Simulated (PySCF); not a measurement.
C₂H₈FNSi₂, SMILES F[C@H]([SiH3])/N=C\[SiH3]. Atoms are numbered in the order given.

```xyz
14

F      0.0751     0.2291    -1.3307
C      0.8294     0.7249    -0.2329
Si     2.2987    -0.4904     0.0378
N      0.1093     0.8509     0.9635
C     -1.0847     0.4297     1.1292
Si    -2.2770    -0.4298    -0.1028
H      1.1953     1.7226    -0.5362
H      3.2171     0.0561     1.0724
H      1.7212    -1.7894     0.4750
H      3.0223    -0.6510    -1.2532
H     -1.4875     0.5834     2.1463
H     -3.5015    -0.7389     0.6958
H     -2.6664     0.4655    -1.2252
H     -1.7143    -1.7101    -0.6108
```
Charge 0, spin multiplicity 1.

Geometry optimised at B3LYP-D3(BJ)/def2-SVP. The structure was generated by enumeration; whether it is a known compound was not checked. One conformer was computed; it need not be the lowest.

Two levels are set side by side: PBE/pcSseg-1 (PySCF) and PBE0/pcSseg-1 (PySCF). GIAO shifts against CFCl3 (¹⁹F), NH3 (¹⁵N), TMS (²⁹Si), TMS (¹H), TMS (¹³C) at the same level; non-relativistic, no solvent, atoms listed together averaged. Differences are taken from unrounded values.

```json
[
 {"quantity": "δ(¹⁹F) of F1 (ppm)", "PBE": "-196.0"},
 {"quantity": "δ(¹³C) of C2 (ppm)", "PBE": "114.6"},
 {"quantity": "δ(²⁹Si) of Si3 (ppm)", "PBE": "-63.6"},
 {"quantity": "δ(¹⁵N) of N4 (ppm)", "PBE": "439.3"},
 {"quantity": "δ(¹³C) of C5 (ppm)", "PBE": "165.7"},
 {"quantity": "δ(²⁹Si) of Si6 (ppm)", "PBE": "-84.9"},
 {"quantity": "δ(¹H) of H7 (ppm)", "PBE": "7.31"},
 {"quantity": "δ(¹H) of H11 (ppm)", "PBE": "8.49"}
]
```

Question: These are the PBE values. What does PBE0 give? (Estimate from the structure and the level; the computed values follow.)

Answer: 
```
quantity                PBE0  PBE minus PBE0
--------------------  ------  --------------
δ(¹⁹F) of F1 (ppm)    -186.2            -9.8
δ(¹³C) of C2 (ppm)     111.0             3.5
δ(²⁹Si) of Si3 (ppm)   -59.3            -4.3
δ(¹⁵N) of N4 (ppm)     446.0            -6.7
δ(¹³C) of C5 (ppm)     170.2            -4.4
δ(²⁹Si) of Si6 (ppm)   -79.5            -5.4
δ(¹H) of H7 (ppm)       7.10            0.22
δ(¹H) of H11 (ppm)      8.61           -0.11
```

Rough cost on one machine, each run with all the roots and properties that it gave: PBE0 against PBE within a factor of 2.
